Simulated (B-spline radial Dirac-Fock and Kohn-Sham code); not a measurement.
## Magnetic form factor of the 4f shell of Am⁴⁷⁺

System: Am⁴⁷⁺, 1s2 2s2 2p6 3s2 3p6 3d10 4s2 4p6 4d10 4f2.

Input file task.json (cfg lists n, l and occupation; rrms is the nuclear radius in fm):

```json
{"items": [{
  "Z": 95,
  "q": 47,
  "cfg": [[1, 0, 2], [2, 0, 2], [2, 1, 6], [3, 0, 2], [3, 1, 6], [3, 2, 10], [4, 0, 2], [4, 1, 6], [4, 2, 10], [4, 3, 2]],
  "A": 243,
  "rrms": 5.9048,
  "do": ["scatter"],
  "s": [0.0, 0.05, 0.1, 0.15, 0.2, 0.25, 0.3, 0.35, 0.4, 0.45, 0.5, 0.6, 0.7, 0.8, 0.9, 1.0, 1.1, 1.2, 1.4, 1.6, 1.8, 2.0, 2.5, 3.0, 3.5, 4.0, 5.0, 6.0],
  "pz": [0, 0.1, 0.2, 0.3, 0.4, 0.5, 0.6, 0.8, 1.0, 1.2, 1.4, 1.6, 1.8, 2.0, 2.5, 3.0, 4.0, 5.0, 7.0, 10.0, 15.0, 20.0, 30.0, 40.0, 60.0, 100.0],
  "hv_scatter": [1000, 2000, 8047.8, 10000, 20000, 50000, 200000, 500000]
}]}
```

Command: `python xray_run.py task.json out`

Calculated with an atomic code on a B-spline grid, using relativistic Hartree-Fock (Dirac-Fock) wave functions, averaged over the configuration. ⟨j_K⟩ is the integral of the 4f radial density with the spherical Bessel function j_K(4πsr), s = sin θ/λ.

Hund's rules give S = 1, L = 5, J = 4 for 4f2, so g = 0.800, and the dipole approximation is F = ⟨j0⟩ + C₂⟨j2⟩ with C₂ = (2 − g)/g = 1.500.

```csv
s (Å⁻¹),⟨j0⟩,⟨j2⟩,⟨j4⟩,⟨j6⟩,F (dipole)
0,1.0000,0.0000,0.0000,0.0000,1.0000
0.05,0.9983,0.0007,0.0000,0.0000,0.9993
0.1,0.9932,0.0027,0.0000,0.0000,0.9973
0.15,0.9848,0.0061,0.0000,0.0000,0.9939
0.2,0.9732,0.0107,0.0000,0.0000,0.9892
0.25,0.9584,0.0165,0.0001,0.0000,0.9831
0.3,0.9406,0.0235,0.0002,0.0000,0.9758
0.35,0.9199,0.0315,0.0004,0.0000,0.9672
0.4,0.8966,0.0404,0.0007,0.0000,0.9573
0.45,0.8709,0.0502,0.0010,0.0000,0.9462
0.5,0.8430,0.0607,0.0016,0.0000,0.9340
0.6,0.7814,0.0831,0.0031,0.0001,0.9061
0.7,0.7141,0.1068,0.0054,0.0002,0.8742
0.8,0.6429,0.1305,0.0087,0.0004,0.8386
0.9,0.5701,0.1532,0.0130,0.0007,0.7999
1,0.4974,0.1742,0.0184,0.0012,0.7587
1.1,0.4266,0.1925,0.0248,0.0019,0.7154
1.2,0.3591,0.2077,0.0321,0.0030,0.6707
1.4,0.2382,0.2276,0.0488,0.0062,0.5795
1.6,0.1401,0.2329,0.0668,0.0111,0.4895
```

Radial moments of the shell: ⟨r²⟩ = 0.09223, ⟨r⁴⟩ = 0.01338, ⟨r⁶⟩ = 0.002815 in powers of bohr.
